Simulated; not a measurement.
Results of a calculation; reference values are marked as such.
Species: neutral barium. Configuration: [Xe] 6s2 (the NIST ground configuration). Level of theory: non-relativistic Kohn-Sham, LDA (Slater exchange, Perdew-Wang correlation), spin-polarised, spherical densities, point nucleus; relativity is left out, which matters for an element this heavy (a radial shooting solver on a logarithmic mesh with Libxc functionals).

Unscreened Slater integrals over Kohn-Sham orbitals (hartree). They are taken over the spin-up orbitals.

| integral | value |
|---|---|
| F0(6s,6s) | 0.18483 |
| F0(6s,5p) | 0.23141 |
| G1(6s,5p) | 0.015566 |
| F0(6s,5s) | 0.23417 |
| G0(6s,5s) | 0.0090795 |
| F0(6s,4d) | 0.24480 |
| G2(6s,4d) | 0.0054105 |
| F0(5p,5p) | 0.46477 |
| F2(5p,5p) | 0.24972 |
| F0(5p,5s) | 0.49276 |
| G1(5p,5s) | 0.33468 |
| F0(5p,4d) | 0.58372 |
| F2(5p,4d) | 0.16211 |
| G1(5p,4d) | 0.045655 |
| G3(5p,4d) | 0.044376 |
| F0(5s,5s) | 0.52763 |
| F0(5s,4d) | 0.64953 |
| G2(5s,4d) | 0.065161 |
| F0(4d,4d) | 1.1314 |
| F2(4d,4d) | 0.57559 |
| F4(4d,4d) | 0.38428 |

The run behind this took 0.27 s of wall time on one thread (processor not recorded).
